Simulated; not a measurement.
Isolated molecules relaxed with PBE0-D4/def2-TZVP; ΔE leaves out vibrations. CBS: MP2 limit from def2 TZ/QZ plus the TZ coupled-cluster correction, frozen cores. This one scheme is used for every species. DFT in def2-TZVPP. B3LYP here is the variant with VWN-RPA as its local correlation; programs differ in this. One conformer a species, not always the lowest.

Reaction (ligand exchange at the Si–O bond): `C[SiH2]OCO` + `OC(F)(F)F` → `C[SiH2]OC(F)(F)F` + `OCO`

`C[SiH2]OCO`:

```xyz
13

C     0.959   -1.786    1.071
Si   -0.342   -0.661    0.371
O     0.449    0.648   -0.270
C    -0.135    1.495   -1.213
O    -1.310    2.088   -0.752
H     0.495   -2.660    1.536
H     1.545   -1.268    1.834
H     1.640   -2.131    0.291
H    -1.288   -0.243    1.441
H    -1.121   -1.328   -0.712
H     0.622    2.244   -1.472
H    -0.424    0.938   -2.111
H    -1.089    2.663   -0.013
```

`OC(F)(F)F`:

```xyz
6

O     0.913    0.356    0.479
C    -0.211   -0.213    0.020
F    -1.249    0.633    0.032
F    -0.502   -1.246    0.788
F    -0.084   -0.642   -1.243
H     1.132    1.112   -0.076
```

`C[SiH2]OC(F)(F)F`:

Cartesian coordinates in Å:
```
C 0.324 1.766 -0.378
Si -0.928 0.410 -0.228
O -0.395 -0.766 0.857
C 0.429 -1.770 0.604
F 0.940 -2.242 1.735
F 1.458 -1.401 -0.184
F -0.185 -2.783 -0.019
H 0.538 2.208 0.597
H -0.059 2.555 -1.032
H 1.257 1.393 -0.804
H -1.189 -0.249 -1.531
H -2.190 0.880 0.382
```

`OCO`:

Cartesian coordinates in Å:
```
O 0.602 0.631 0.851
C 0.174 0.087 -0.361
O -0.909 -0.783 -0.215
H -0.125 1.142 1.220
H 1.053 -0.418 -0.777
H -0.169 0.858 -1.059
H -0.627 -1.516 0.341
```

Question: Is it downhill or uphill in electronic energy at CCSD(T)/CBS, and by how much? (An estimate is asked.)

Answer: the program gave: Downhill: ΔE = -5.7 kJ/mol.

Question: What do these levels give: r2SCAN-D4, B3LYP-D4, ωB97X-V, ωB97M-V, SCS-MP2/def2-TZVPP, CCSD/def2-TZVPP? (An estimate is asked.)

Answer: Computed: r2SCAN-D4 -4.6, B3LYP-D4 -5.8, ωB97X-V -6.0, ωB97M-V -5.5, SCS-MP2/def2-TZVPP -3.8, CCSD/def2-TZVPP -4.2 kJ/mol.

Largest T1 diagnostic among the species: 0.011.

Wall-clock times of runs on species here (6 to 13 atoms): PBE0-D4/def2-TZVPP single point (4 runs), 1 to 9.5 s each on 2 to 4 threads, plus one NVIDIA H100 GPU for one of the runs; wB97X-V/def2-TZVPP single point (4 runs), 2.7 to 11 s each on 2 to 4 threads, plus one NVIDIA H100 GPU for one of the runs; B97M-V/def2-TZVPP single point (2 runs), 3.9 to 22 s each on 2 threads, plus one NVIDIA H100 GPU for one of the runs; PBE0-D4/def2-TZVP vibrational analysis, 60 s on 2 threads. They ran on AMD EPYC 7R13 or Arm Neoverse V2 (where recorded). Some hosts and some GPUs were shared, so the times are rough. The program was a development build.
